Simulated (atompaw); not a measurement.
**Logarithmic derivatives: bromine, PAW (atompaw)**

```json
{
 "Element": "bromine",
 "Generator": "atompaw 4.2.0.5",
 "Type": "PAW",
 "Functional": "PBE",
 "Relativity": "scalar-relativistic",
 "Frozen core": "[Ar] 3d10",
 "Valence charge": "7",
 "Reference configuration": "4s2 4p3 (charge +2)",
 "Partial waves": "4s (bound): rc 1.30 bohr; 4s channel at -0.35 Ry: rc 1.80 bohr; 4p (bound): rc 1.80 bohr; 4p channel at 0.4 Ry: rc 1.80 bohr; 4d channel at 0.1 Ry: rc 1.80 bohr; 4d channel at 1.3 Ry: rc 1.80 bohr",
 "Local potential": "bessel scheme, radius 1.45 bohr",
 "Core correction": "smooth core density matched at 1.45 bohr",
 "Augmentation charge": "sinc compensation charge, radius 1.65 bohr; PAW radius 1.80 bohr; waves and projectors: custom polynom2 7 10 vanderbiltortho"
}
```

The phase is arctan(r·u′/u) with u = r·R(r), unwrapped; energies in Ry, scanned from -5 to 5 Ry. A pole is an energy at which the radial function vanishes at the test radius. The pseudo phase is shifted by a multiple of π to meet the all-electron one at the reference energy, and phase errors are pseudo minus all-electron; the curves can meet again beyond the range given. Levels narrower than the energy grid can be missing from the lists of poles.

| channel | radius (bohr) | reference energy (Ry) | poles, all-electron | poles, pseudo | unbroken range about the reference energy with phases within 0.05 rad | phase error 1 Ry above the reference energy (rad) |
| --- | --- | --- | --- | --- | --- | --- |
| s | 1.81 | -3.08 | -0.34 | -0.34 | below 4.2 | -0.000 |
| p | 1.81 | -2.07 | 1.50 | 1.50 | the whole range | -0.000 |
| d | 1.81 | 0.10 | 4.55 | 4.48 | the whole range | -0.000 |

Phases in the d channel:

| E (Ry) | all-electron | pseudo |
| --- | --- | --- |
| -5.00 | 1.298 | 1.287 |
| -4.76 | 1.287 | 1.278 |
| -4.52 | 1.276 | 1.268 |
| -4.28 | 1.264 | 1.257 |
| -4.04 | 1.250 | 1.244 |
| -3.80 | 1.236 | 1.231 |
| -3.56 | 1.220 | 1.216 |
| -3.32 | 1.202 | 1.198 |
| -3.08 | 1.182 | 1.179 |
| -2.84 | 1.159 | 1.156 |
| -2.60 | 1.133 | 1.130 |
| -2.36 | 1.102 | 1.100 |
| -2.12 | 1.066 | 1.064 |
| -1.88 | 1.022 | 1.020 |
| -1.64 | 0.968 | 0.966 |
| -1.40 | 0.900 | 0.899 |
| -1.16 | 0.815 | 0.814 |
| -0.92 | 0.704 | 0.703 |
| -0.68 | 0.558 | 0.557 |
| -0.44 | 0.367 | 0.367 |
| -0.20 | 0.128 | 0.128 |
| 0.04 | -0.146 | -0.146 |
| 0.28 | -0.418 | -0.418 |
| 0.52 | -0.655 | -0.655 |
| 0.76 | -0.844 | -0.844 |
| 1.00 | -0.988 | -0.988 |
| 1.24 | -1.098 | -1.098 |
| 1.48 | -1.183 | -1.183 |
| 1.72 | -1.250 | -1.250 |
| 1.96 | -1.305 | -1.305 |
| 2.20 | -1.349 | -1.349 |
| 2.44 | -1.386 | -1.387 |
| 2.68 | -1.418 | -1.419 |
| 2.92 | -1.446 | -1.446 |
| 3.16 | -1.470 | -1.471 |
| 3.40 | -1.491 | -1.493 |
| 3.64 | -1.511 | -1.512 |
| 3.88 | -1.528 | -1.530 |
| 4.12 | -1.544 | -1.547 |
| 4.36 | -1.560 | -1.563 |
| 4.60 | -1.574 | -1.578 |
| 4.84 | -1.587 | -1.593 |

Run time: the atompaw run behind this took 2.2 s (wall time) on one thread (processor not recorded).
